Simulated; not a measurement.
Reaction R1 + R2 → P1, each structure at its B3LYP-D3(BJ)/def2-SVP stationary point, reached from a drawn start; harmonic modes at that level show minima.
R1: F6OSi2 (SMILES F[Si](F)(F)O[Si](F)(F)F), charge 0, multiplicity 1.
P1, F7OSi2 (SMILES F[Si](F)(F)O[Si](F)(F)F.[F]) (charge 0, multiplicity 2):
```xyz
10

F      2.08781    -0.41386    -1.11348
Si     1.19057     0.01401     0.12773
F      1.82876    -0.54431     1.47289
F      1.10569     1.61455     0.19968
O     -0.30893    -0.57788    -0.05174
Si    -1.91975    -0.50294    -0.22533
F     -2.29629     0.33849    -1.52529
F     -2.57993     0.19584     1.04563
F     -2.50560    -1.97558    -0.37147
F      3.39766     1.85168     0.44138
```
R2: F atom, charge 0, multiplicity 2.

P less R. No zero-point or thermal terms; singlets are restricted closed shells; open shells are unrestricted; no spin–orbit coupling. One arrangement of each flexible species, with no search for the lowest. No counterpoise correction.

Correlated levels freeze the cores.

Run with an electronic-structure code. No computed number here is a measurement.

PBE/def2-TZVPPD gives -117.4 meV for the reaction energy.

How do the other levels lie against it? Give each less PBE: r2SCAN/def2-TZVPPD, PBE0/def2-TZVPPD, wB97M-V/def2-TZVPPD, MP2/aug-cc-pV(Q+d)Z.

r2SCAN/def2-TZVPPD 24.3; PBE0/def2-TZVPPD 128.8; wB97M-V/def2-TZVPPD 97.7; MP2/aug-cc-pV(Q+d)Z 155.4 meV. 4 of 4 lie above PBE; the widest gap is to MP2/aug-cc-pV(Q+d)Z.
